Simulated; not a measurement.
Species: Lr75+. Configuration: [Ar] 3d10. All-electron calculation, Dirac Kohn-Sham, relativistic LDA (MacDonald-Vosko exchange, VWN5 correlation), spin-unpolarised, spherical densities, finite nucleus; Fermi nuclear charge, rms radius 5.95 fm (estimated from 0.836 A^(1/3) + 0.57 fm). Program: a radial shooting solver on a logarithmic mesh with Libxc functionals.

Unscreened Slater integrals over Kohn-Sham orbitals (cm^-1). Large and small components are both included.

integral           value
F0(3d5/2,3d5/2)  1677900
F2(3d5/2,3d5/2)   866150
F4(3d5/2,3d5/2)   559990
F0(3d5/2,3d3/2)  1716800
F2(3d5/2,3d3/2)   877020
G2(3d5/2,3d3/2)   842380
G4(3d5/2,3d3/2)   544100
F0(3d5/2,3p3/2)  1559700
F2(3d5/2,3p3/2)   741670
G1(3d5/2,3p3/2)   773570
G3(3d5/2,3p3/2)   520900
F0(3d5/2,3p1/2)  1697300
G3(3d5/2,3p1/2)   614210
F0(3d3/2,3d3/2)  1759900
F2(3d3/2,3d3/2)   892750
F0(3d3/2,3p3/2)  1590800
F2(3d3/2,3p3/2)   736400
G1(3d3/2,3p3/2)   743060
G3(3d3/2,3p3/2)   499940
F0(3d3/2,3p1/2)  1739100
G1(3d3/2,3p1/2)   975550
F0(3p3/2,3p3/2)  1493600
F2(3p3/2,3p3/2)   735030
F0(3p3/2,3p1/2)  1604300
G2(3p3/2,3p1/2)   706200
F0(3p1/2,3p1/2)  1758600

The run behind this needed 0.06 s on one thread (processor not recorded).
